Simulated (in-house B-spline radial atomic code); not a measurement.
Total energies of neutral atoms against the large-Z expansion E = -0.768745 Z^(7/3) + Z²/2 - 0.269900 Z^(5/3) hartree (Thomas-Fermi, Scott, and Dirac-Schwinger terms). The Hartree-Fock values are computed with a radial B-spline atomic code at the basis-set limit: non-relativistic, point nucleus, average of the ground configuration.

```
atom  Thomas-Fermi  three terms  Hartree-Fock  three terms less HF
   U     -29373.38    -25647.42    -25664.209                16.79
  Np     -30123.76    -26314.50    -26331.264                16.77
  Pu     -30884.98    -26991.48    -27008.468                16.99
  Am     -31657.07    -27678.41             ?                    ?
  Cm     -32440.07    -28375.31    -28392.349                17.04
  Bk     -33234.03    -29082.23             ?                    ?
  Cf     -34038.98    -29799.20    -29817.244                18.04
  Es     -34854.95    -30526.27    -30544.851                18.58
  Fm     -35681.98    -31263.46    -31282.730                19.27
  Md     -36520.12    -32010.82    -32030.933                20.11
```

Q: What is the Hartree-Fock energy of Am?

A: -27695.520 hartree; the three-term formula lies 17.11 hartree (0.06 %) above it.

Q: What is the Hartree-Fock energy of Bk?

A: -29099.855 hartree; the three-term formula lies 17.62 hartree (0.06 %) above it.

Q: How good is each level?

A: Over these atoms Thomas-Fermi alone overbinds by 14.0 to 14.5 %, and the three-term formula is within 0.07 %; what remains oscillates with the shell structure.

Cost: 10 timed runs behind this needed 0.12 to 0.24 s of wall time each (median 0.15 s), on one thread (processor not recorded).
